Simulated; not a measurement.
Results of a calculation; reference values are marked as such.
All-electron atom: neutral darmstadtium in [Rn] 5f14 6d7 7s1 7p2 (a chosen configuration; the ground configuration is not known). Level of theory: Dirac Kohn-Sham, LDA (Slater exchange, Perdew-Wang correlation), spin-unpolarised, spherical densities, finite nucleus; open shells fill j = l - 1/2 first; Fermi nuclear charge, rms radius 6.05 fm (estimated from 0.836 A^(1/3) + 0.57 fm) (a radial shooting solver on a logarithmic mesh with Libxc functionals).

Radial electron density D(r) = 4 pi r^2 rho(r):

r (bohr),D(r) (e/bohr)
0.0024,140.4
0.003332,170.2
0.004625,191.1
0.006472,195.5
0.008985,182.2
0.01247,166.1
0.01745,172.9
0.02423,205.9
0.03363,221.2
0.04707,192.5
0.06534,192.1
0.0907,225.0
0.1269,179.3
0.1762,159.7
0.2446,166.1
0.3422,88.00
0.4751,70.72
0.6595,57.47
0.9229,30.52
1.281,15.68
1.779,7.320
2.489,3.180
3.455,1.151
4.796,0.2787
6.711,0.03573
9.316,0.002040

D(r) has 5 maxima, at r = 0.00588, 0.0318, 0.0914, 0.217, 0.498 bohr, and minima at 0.0138, 0.0557, 0.159, 0.432 bohr, inside which lie 2.23, 10.56, 30.42, 63.75 electrons.

Time and hardware: the run behind this needed 0.24 s of wall time on one thread (processor not recorded).
